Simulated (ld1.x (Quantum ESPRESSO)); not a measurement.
# curium (Cm): one change to a TM potential, before and after

curium (Cm), norm-conserving Troullier–Martins (Kleinman–Bylander form), made with ld1.x (Quantum ESPRESSO) 7.5 (LDA (PZ), scalar-relativistic). Core [Xe] 4f14 5d10 6s2, reference 5f7 6p6 6d1 7s2 7p0. Waves: 7s (bound): rc 3.15 bohr; 6p (bound): rc 2.95 bohr; 6d (bound): rc 3.20 bohr; 5f (bound): rc 1.20 bohr. Local part: all-electron potential smoothed inside 2.35 bohr (lloc = -1). Core correction: Bessel-smoothed model core inside 0.90 bohr.

Change: all radii but the core radius scaled by about 1.25 (s 3.94, p 3.68, d 4.00, f 1.50 bohr); local potential all-electron potential smoothed inside 2.94 bohr (lloc = -1).

Cutoffs: the cutoffs (Ry, on a coarse ladder) from which the occupation-weighted sum of valence levels, in a spherical-Bessel basis at the reference potential, stays within 10 and 1 mRy of its value at 400 Ry; they do not see the model core or the augmentation charge, which bear on the density cutoff. Errors are all-electron minus pseudo energies relative to the spin-unpolarised reference configuration.

Problem. Predict the effect on cutoff, ghosts and configuration errors.

Solution. The potential gets softer (160 Ry and 180 Ry → 120 Ry and 140 Ry); both files keep a bound ghost (s); the number of tests that count goes from 9 to 6; of the 6 tests that both files solve, the error grows in 5 and shrinks in 1 by more than 15 % and 0.3 meV (median size 32.2 → 55.2 meV). A larger radius leaves more room for a smooth pseudo-wave, so fewer plane waves are needed.

```csv
quantity,base,changed
"cutoff, loose",160 Ry,120 Ry
"cutoff, tight",180 Ry,140 Ry
loose cutoff by channel (10 mRy a level),"s 6 Ry, p 10 Ry, d 10 Ry, f 140 Ry","s 8 Ry, p 10 Ry, d 8 Ry, f 110 Ry"
bound ghosts,s,s
"tests counted (converged, no solver errors)",9 of 9,6 of 9
"error for 5f7 6p6 6d1 7s1 7p0, meV [ΔE 7.39 eV]",-6.0,-13
"error for 5f7 6p6 6d1 7s0 7p0, meV [ΔE 20.53 eV]",-27,-43
"error for 5f7 6p6 6d0 7s0 7p0, meV [ΔE 39.53 eV]",-38,-68
"error for 5f6 6p6 6d0 7s0 7p0, meV [ΔE 78.12 eV]",+206,+72
"error for 5f7 6p6 6d1 7s1.5 7p0, meV [ΔE 3.01 eV]",-2.3,-3.9
"error for 5f7 6p6 6d1 7s2 7p0 (spin-polarised), meV [ΔE -6.75 eV]",+154,+270
```

Changed file: Tests not counted: 5f7 6p6 6d0 7s2 7p0 (solver errors, printed error -1651 eV); 5f7 6p5 6d1 7s2 7p0 (solver errors, printed error -1499 eV); 5f7 6p6 6d1 7s1 7p0 (spin-polarised) (solver errors, printed error -1931 eV). A true bound ghost makes a file unfit for plane-wave use even where its test errors are small: the radial tests pick states by their node count and pass the ghost by. Where a test does run into it, the solver fails or the error is huge.

Of two timed runs behind this, the shorter took 2.7 s of wall time and the longer 4.3 s, on one thread (processor not recorded).
